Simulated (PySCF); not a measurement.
CH7AlN2. Atoms are numbered in the order given.

```xyz
11

Al     0.0230     0.0236     0.0047
C     -1.4564    -1.2511    -0.1395
H     -1.2267    -2.0483    -0.8679
H     -2.3900    -0.7679    -0.4729
H     -1.6659    -1.7481     0.8229
N      0.0036     1.5497    -0.9141
H      0.7291     2.2597    -0.9184
H     -0.7535     1.8364    -1.5267
N      1.4231    -0.3254     1.0497
H      2.2428     0.2606     1.1737
H      1.5177    -1.1627     1.6158
```
Charge 0, spin multiplicity 1.

Geometry optimised at B3LYP-D3(BJ)/def2-SVP. The structure was generated by enumeration; whether it is a known compound was not checked. Other conformers were not sampled.

Calculation: PBE/def2-TZVP (PySCF).

ESP charges are fitted to the potential on shells at 1.4 to 2.0 van der Waals radii. Atomic charges (e):

```tsv
atom	ESP fit	meta-Löwdin	IAO	Löwdin
Al1	1.39	___	1.05	-0.04
C2	-1.02	-0.66	-0.82	-0.49
H3	0.21	___	0.16	0.14
H4	0.21	___	0.16	0.14
H5	0.21	___	0.16	0.14
N6	-1.43	-0.74	-0.88	-0.26
H7	0.48	___	0.26	0.16
H8	0.44	___	0.26	0.16
N9	-1.42	-0.74	-0.88	-0.26
H10	0.47	___	0.26	0.16
H11	0.44	___	0.26	0.16
```

Question: Some entries are withheld; supply them. (Estimate from the structure and the level; the computed values follow.)

Answer: 
- Al1, meta-Löwdin: 0.84
- H3, meta-Löwdin: 0.13
- H4, meta-Löwdin: 0.13
- H5, meta-Löwdin: 0.13
- H7, meta-Löwdin: 0.23
- H8, meta-Löwdin: 0.23
- H10, meta-Löwdin: 0.23
- H11, meta-Löwdin: 0.23
